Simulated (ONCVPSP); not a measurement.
Building the ONCV potential for silver (LDA (Perdew-Zunger), scalar-relativistic).

The input file (ONCVPSP 4.0.1):

```
# ATOM AND REFERENCE CONFIGURATION
# atsym  z   nc   nv     iexc    psfile
  Ag 47.00    6    4        3      upf
#
#   n    l    f
    1    0    2.00
    2    0    2.00
    2    1    6.00
    3    0    2.00
    3    1    6.00
    3    2   10.00
    4    0    2.00
    4    1    6.00
    4    2   10.00
    5    0    1.00
#
# PSEUDOPOTENTIAL AND OPTIMIZATION
# lmax
    2
#
#   l,   rc,      ep,       ncon, nbas, qcut
    0    1.35    0.00    4    9    7.00
    1    1.60    0.00    4    7    8.60
    2    2.00    0.00    4    9    7.80
#
# LOCAL POTENTIAL
# lloc, lpopt,  rc(5),   dvloc0
    4    4    1.30    4.00
#
# VANDERBILT-KLEINMAN-BYLANDER PROJECTORs
# l, nproj, debl
    0    2    2.00
    1    2    1.20
    2    2    3.20
#
# MODEL CORE CHARGE
# icmod, fcfact, rcfact
    3    5.25    1.45
#
# LOG DERIVATIVE ANALYSIS
# epsh1, epsh2, depsh
   -5.00    5.00    0.04
#
# OUTPUT GRID
# rlmax, drl
    6.00    0.01
#
# TEST CONFIGURATIONS
# ncnf
    4
# nvcnf
#   n    l    f
    4
    4    0    2.00
    4    1    6.00
    4    2   10.00
    5    0    0.00
#
    4
    4    0    2.00
    4    1    6.00
    4    2    9.00
    5    0    0.00
#
    4
    4    0    2.00
    4    1    6.00
    4    2    8.00
    5    0    0.00
#
    4
    4    0    2.00
    4    1    6.00
    4    2    9.00
    5    0    1.00
#
```

Command:

```bash
oncvpsp.x < Ag.dat > Ag.out
```

The program printed (shortened: citation, most of the input echo, consistency checks and plot data are left out):

```
ONCVPSP  (Optimized Norm-Conservinng Vanderbilt PSeudopotential)
scalar-relativistic version 4.0.1

#   n    l    f        energy (Ha)
    1    0    2.00    -9.2972160E+02
    2    0    2.00    -1.3692265E+02
    2    1    6.00    -1.2289711E+02
    3    0    2.00    -2.5084394E+01
    3    1    6.00    -2.0477576E+01
    3    2   10.00    -1.3189539E+01
    4    0    2.00    -3.4940454E+00
    4    1    6.00    -2.1559792E+00
    4    2   10.00    -2.8156817E-01
    5    0    1.00    -1.7344549E-01

Reference configufation results
  iterations    31
  all-electron total energy (Ha)   -5.31113265D+03

Begin loop to  construct optimized pseudo wave functions
and semi-local pseudopoentials for all angular momenta

Calculating optimized projector #   1

 for l=   0

    Fraction of norm inside rc  0.911850
    Optimizing pswf for qcut=   6.99 a_B^-1,  ecut=  24.41 Ha
    Residual kinetic energy error=  5.62D-04 Ha

    Energy error per electron        Cutoff
         Ha          eV             Ha
         0.01000     0.27211       17.21
         0.00100     0.02721       22.90
         0.00010     0.00272      105.18
         0.00001     0.00027      137.21

Calculating optimized projector #   2

 for l=   0

    Fraction of norm inside rc  0.034807
    Optimizing pswf for qcut=   6.99 a_B^-1,  ecut=  24.41 Ha
    Residual kinetic energy error=  1.93D-04 Ha

    Energy error per electron        Cutoff
         Ha          eV             Ha
         0.01000     0.27211       10.67
         0.00100     0.02721       20.16
         0.00010     0.00272       27.59
         0.00001     0.00027       92.55

WARNING wellstate: negative energy specified for n= 5 l=  1
WARNING scattering state with energy  0.25000000
WARNING will be used for the first projector

   Wellstate for l =  1  n =  5
     eigenvalue =   0.2500
     asymptotic potential =   0.7500
     half-point radius =  3.4775

Calculating optimized projector #   1

 for l=   1

    Fraction of norm inside rc  0.934513
    Optimizing pswf for qcut=   8.60 a_B^-1,  ecut=  37.00 Ha
    Residual kinetic energy error=  1.19D-07 Ha

    Energy error per electron        Cutoff
         Ha          eV             Ha
         0.01000     0.27211       15.45
         0.00100     0.02721       19.61
         0.00010     0.00272       22.97
         0.00001     0.00027       25.72

Calculating optimized projector #   2

 for l=   1

    Fraction of norm inside rc  0.071167
    Optimizing pswf for qcut=   8.60 a_B^-1,  ecut=  37.00 Ha
    Residual kinetic energy error=  1.05D-06 Ha

    Energy error per electron        Cutoff
         Ha          eV             Ha
         0.01000     0.27211       12.27
         0.00100     0.02721       16.35
         0.00010     0.00272       19.83
         0.00001     0.00027       29.24

   Wellstate for l =  2  n =  6
     eigenvalue =   2.9184
     asymptotic potential =   3.4184
     half-point radius =  3.2059

Calculating optimized projector #   1

 for l=   2

    Fraction of norm inside rc  0.835710
    Optimizing pswf for qcut=   7.79 a_B^-1,  ecut=  30.35 Ha
    Residual kinetic energy error=  1.31D-06 Ha

    Energy error per electron        Cutoff
         Ha          eV             Ha
         0.01000     0.27211       18.38
         0.00100     0.02721       22.38
         0.00010     0.00272       25.52
         0.00001     0.00027       28.16

Calculating optimized projector #   2

 for l=   2

    Fraction of norm inside rc  0.246889
    Optimizing pswf for qcut=   7.79 a_B^-1,  ecut=  30.35 Ha
    Residual kinetic energy error=  1.85D-05 Ha

    Energy error per electron        Cutoff
         Ha          eV             Ha
         0.01000     0.27211       20.60
         0.00100     0.02721       24.73
         0.00010     0.00272       27.96
         0.00001     0.00027       37.06

Construct Vanderbilt / Kleinmman-Bylander projectors

B matrix Hermiticity error, ll=   0
   1   2    4.0234E-04

  Orthonormal projector coefficients  4.3621E+00 -1.5867E+00

B matrix Hermiticity error, ll=   1
   1   2    3.1590E-04

  Orthonormal projector coefficients -2.8101E+00  3.6912E-01

B matrix Hermiticity error, ll=   2
   1   2   -3.4585E-04

  Orthonormal projector coefficients -3.9398E+00 -6.9584E-01

Model core correction analysis
  based on d2Exc/dn_idn_j

d2excae - all-electron derivatives

   -3.122399D-02   -2.839101D-02   -1.820073D-02   -1.702698D-03
   -2.839097D-02   -2.678941D-02   -1.873466D-02   -2.192664D-03
   -1.820046D-02   -1.873446D-02   -1.771559D-02   -7.595928D-03
   -1.702541D-03   -2.192460D-03   -7.593501D-03   -2.825156D-02

d2excps - pseudofunction derivatives with no core correction

   -4.217115D-02   -3.524933D-02   -1.897698D-02   -2.508892D-03
   -3.524999D-02   -3.221776D-02   -2.009255D-02   -2.652666D-03
   -1.897742D-02   -2.009297D-02   -1.933191D-02   -7.629443D-03
   -2.509062D-03   -2.652640D-03   -7.626996D-03   -2.830533D-02

rms 2nd derivative error    3.973562E-03

rmatch, rhocmatch    0.6115   25.6120

Teter function model core charge with specified parameters

d2excps - pseudofunction derivatives with core correction

   -2.824158D-02   -2.615525D-02   -1.637779D-02   -1.631449D-03
   -2.615526D-02   -2.544654D-02   -1.790050D-02   -2.120347D-03
   -1.637799D-02   -1.790080D-02   -1.843530D-02   -7.500621D-03
   -1.631444D-03   -2.120289D-03   -7.498176D-03   -2.824673D-02

rms 2nd derivative error    1.352940E-03

Pseudoatom total energy -146.718832

Diagnostic tests using Vanderbilt-Kleinman-Bylander pseudopotentials
  1 or more projectors used as specified by nproj input data

   l    rcore       rmatch      e in        delta e   norm test  slope test

   0   1.3548907   1.3960281  -3.4940454   0.0000012   1.0002456   1.0002422
   0   1.3548907   1.3960281  -0.1734455   0.0000065   1.0000611   1.0000523

   1   1.6019454   1.6505840  -2.1559792   0.0000090   1.0001959   1.0001992
   1   1.6019454   1.6505840   0.2500000   0.0000303   1.0002663   1.0002663

   2   2.0108098   2.0718623  -0.2815682  -0.0000018   1.0000917   1.0000980
   2   2.0108098   2.0718623   2.9184318   0.0000409   1.0001316   1.0001316

 Testing for bound ghosts
   n   l    E NL Schr. Eq   E Basis Diag.   E Cutoff

   1   0       -3.494044       -3.494042    190.82
   2   0       -0.173439       -0.024681    190.82

   2   1       -2.155970       -2.155967     87.37

   3   2       -0.281570       -0.281192    109.78

 Testing for highly-localized positive-energy ghosts
       l    <radius>/rc     E Basis Diag.   E Cutoff

Test configuration 0

   n   l     f        eae           eps        diff
   1   0  2.0000 -929.72160430
   2   0  2.0000 -136.92265323
   2   1  6.0000 -122.89711442
   3   0  2.0000  -25.08439375
   3   1  6.0000  -20.47757624
   3   2 10.0000  -13.18953943
   4   0  2.0000   -3.49404539   -3.49404420    1.19D-06
   4   1  6.0000   -2.15597925   -2.15597021    9.04D-06
   4   2 10.0000   -0.28156817   -0.28157001   -1.84D-06
   5   0  1.0000   -0.17344549   -0.17343899    6.50D-06

    Total energies and differences
      AE_ref= -5.31113265D+03  AE_tst= -5.31113265D+03  dif=  0.00D+00
      PS_ref= -1.46718832D+02  PS_tst= -1.46718832D+02  dif= -2.32D-11
      PSP excitation error=  2.32D-11

Test configuration 1

   n   l     f        eae           eps        diff
   1   0  2.0000 -930.02499007
   2   0  2.0000 -137.22185259
   2   1  6.0000 -123.19657043
   3   0  2.0000  -25.38514729
   3   1  6.0000  -20.77831649
   3   2 10.0000  -13.48987335
   4   0  2.0000   -3.79863167   -3.79999964   -1.37D-03
   4   1  6.0000   -2.46165525   -2.46227963   -6.24D-04
   4   2 10.0000   -0.58502069   -0.58521770   -1.97D-04

    Total energies and differences
      AE_ref= -5.31113265D+03  AE_tst= -5.31083489D+03  dif=  2.98D-01
      PS_ref= -1.46718832D+02  PS_tst= -1.46421060D+02  dif=  2.98D-01
      PSP excitation error= -1.82D-05

Test configuration 2

   n   l     f        eae           eps        diff
   1   0  2.0000 -930.56067985
   2   0  2.0000 -137.76167602
   2   1  6.0000 -123.73606311
   3   0  2.0000  -25.92254225
   3   1  6.0000  -21.31570950
   3   2 10.0000  -14.02780085
   4   0  2.0000   -4.32349832   -4.32360591   -1.08D-04
   4   1  6.0000   -2.98047533   -2.98052209   -4.68D-05
   4   2  9.0000   -1.07115007   -1.07054631    6.04D-04

    Total energies and differences
      AE_ref= -5.31113265D+03  AE_tst= -5.31001233D+03  dif=  1.12D+00
      PS_ref= -1.46718832D+02  PS_tst= -1.45598514D+02  dif=  1.12D+00
      PSP excitation error= -3.54D-06

Test configuration 3

   n   l     f        eae           eps        diff
   1   0  2.0000 -931.17551265
   2   0  2.0000 -138.38234198
   2   1  6.0000 -124.35635979
   3   0  2.0000  -26.53691309
   3   1  6.0000  -21.93008466
   3   2 10.0000  -14.64326059
   4   0  2.0000   -4.91359598   -4.91096848    2.63D-03
   4   1  6.0000   -3.56184448   -3.56006644    1.78D-03
   4   2  8.0000   -1.61577306   -1.61249919    3.27D-03

    Total energies and differences
      AE_ref= -5.31113265D+03  AE_tst= -5.30867342D+03  dif=  2.46D+00
      PS_ref= -1.46718832D+02  PS_tst= -1.44261183D+02  dif=  2.46D+00
      PSP excitation error=  1.58D-03

Test configuration 4

   n   l     f        eae           eps        diff
   1   0  2.0000 -930.19685120
   2   0  2.0000 -137.40302121
   2   1  6.0000 -123.37708507
   3   0  2.0000  -25.56281369
   3   1  6.0000  -20.95599857
   3   2 10.0000  -13.66848781
   4   0  2.0000   -3.96229975   -3.96045703    1.84D-03
   4   1  6.0000   -2.61906121   -2.61810238    9.59D-04
   4   2  9.0000   -0.71557001   -0.71475826    8.12D-04
   5   0  1.0000   -0.48329319   -0.48343206   -1.39D-04

    Total energies and differences
      AE_ref= -5.31113265D+03  AE_tst= -5.31064099D+03  dif=  4.92D-01
      PS_ref= -1.46718832D+02  PS_tst= -1.46227453D+02  dif=  4.91D-01
      PSP excitation error=  2.76D-04
```

The run took about 4.5 s on one core of a shared server CPU.
